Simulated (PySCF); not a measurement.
An unknown is described by computed data only.

Formula: C7H11PS.

| Property | Result |
| --- | --- |
| Rotational structure | rotational constants A, B, C: 1.962, 0.763, 0.677 GHz [GFN2-xTB] |
| NMR, other nuclei | isotropic shieldings of nuclei other than C and H, by class: 390 (1 P), 249 (1 S) ppm [GIAO PBE0/pcSseg-1] |
| Dipole | 0.94 D [PBE0/pcSseg-1] |
| 1H NMR | chemical shifts (computed TMS as zero) by class: 7.38 (1 H), 7.31 (1 H), 7.18 (1 H), 1.55 (2 H), 1.41 (3 H), 0.97 (3 H) ppm [GIAO PBE0/pcSseg-1] |
| 13C NMR | chemical shifts (computed TMS as zero) by class: 146.9 (1 C), 139.9 (1 C), 134.0 (1 C), 133.3 (1 C), 37.0 (1 C), 16.5 (1 C), 12.9 (1 C) ppm [GIAO PBE0/pcSseg-1] |

Gas-phase values; electronic properties from PySCF, density fitting. Levels stand in brackets. The structure is a single GFN2-xTB conformer in the gas phase; no vibrational or solvent corrections. GFN2-xTB frequencies show an imaginary mode (24i cm⁻¹), so this geometry is no minimum at that level. Each NMR value is the plain mean over a class of atoms that symmetry, rotation or inversion makes alike.

**Question.** Give a SMILES that accounts for the data.

**Answer.** Numbering: `[CH3:1][CH2:2][P:3]([CH3:4])[c:5]1[cH:6][cH:7][s:8][cH:9]1`. 7 carbons fall into 7 classes; from least to most shielded: substituted aromatic carbon [C5] (146.9 ppm), aromatic CH carbon [C6] (139.9 ppm), aromatic CH next to a ring sulfur [C9] (134.0 ppm), aromatic CH next to a ring sulfur [C7] (133.3 ppm), chain sp3 carbon bound to phosphorus [C2] (37.0 ppm), chain sp3 carbon bound to phosphorus [C4] (16.5 ppm), methyl carbon [C1] (12.9 ppm). Hydrogen classes from least to most shielded: 1 H on an aromatic CH carbon, C6 (7.38 ppm), 1 H on an aromatic CH next to a ring sulfur, C9 (7.31 ppm), 1 H on an aromatic CH next to a ring sulfur, C7 (7.18 ppm), 2 H on an sp3 carbon bound to phosphorus, C2 (1.55 ppm), 3 H on an sp3 carbon bound to phosphorus, C4 (1.41 ppm), 3 H on a methyl carbon, C1 (0.97 ppm, a mean of values up to 0.5 ppm apart in this geometry). The other shieldings belong to: 390 ppm, phosphine phosphorus [P3]; 249 ppm, thiophene-type sulfur [S8]. The optimised geometry has point group C1 and is an asymmetric top. Structure: `c1cscc1P(CC)C`. Computed isomers that give other values at the same levels: `C=C[C@@H]1C[P@@H](=S)[C@@H]1C=C` (13C chemical shifts (computed TMS as zero) by class: 148.8 (1 C), 143.9 (1 C), 124.6 (1 C), 122.4 (1 C), 64.7 (1 C), 44.9 (1 C), 41.6 (1 C) ppm); `Cc1pcc(C(C)C)s1` (13C chemical shifts (computed TMS as zero) by class: 191.1 (1 C), 174.6 (1 C), 142.1 (1 C), 34.4 (1 C), 27.9 (2 C), 21.2 (1 C) ppm); `S=[P@]1(C2CC2)C=CCC1` (13C chemical shifts (computed TMS as zero) by class: 152.6 (1 C), 139.6 (1 C), 37.4 (1 C), 35.0 (1 C), 14.3 (1 C), 4.6 (1 C), 2.5 (1 C) ppm). The assignments are read from this structure; whether some other isomer fits the data as well wasn't checked.

Conformer computed: `[CH3:1][CH2:2][P:3]([CH3:4])[c:5]1[cH:6][cH:7][s:8][cH:9]1`: C1–C2–P3–C4 -172°, C2–P3–C5–C6 112°.

Time and hardware: 4 timed runs behind this (PBE0/pcSseg-1 NMR shielding; inputs of 20 atoms) took 43 s to 2.7 min of wall time each, on one thread of Arm Neoverse V1 or Arm Neoverse V2 (where recorded). Some hosts were shared with other jobs, which can slow a run.
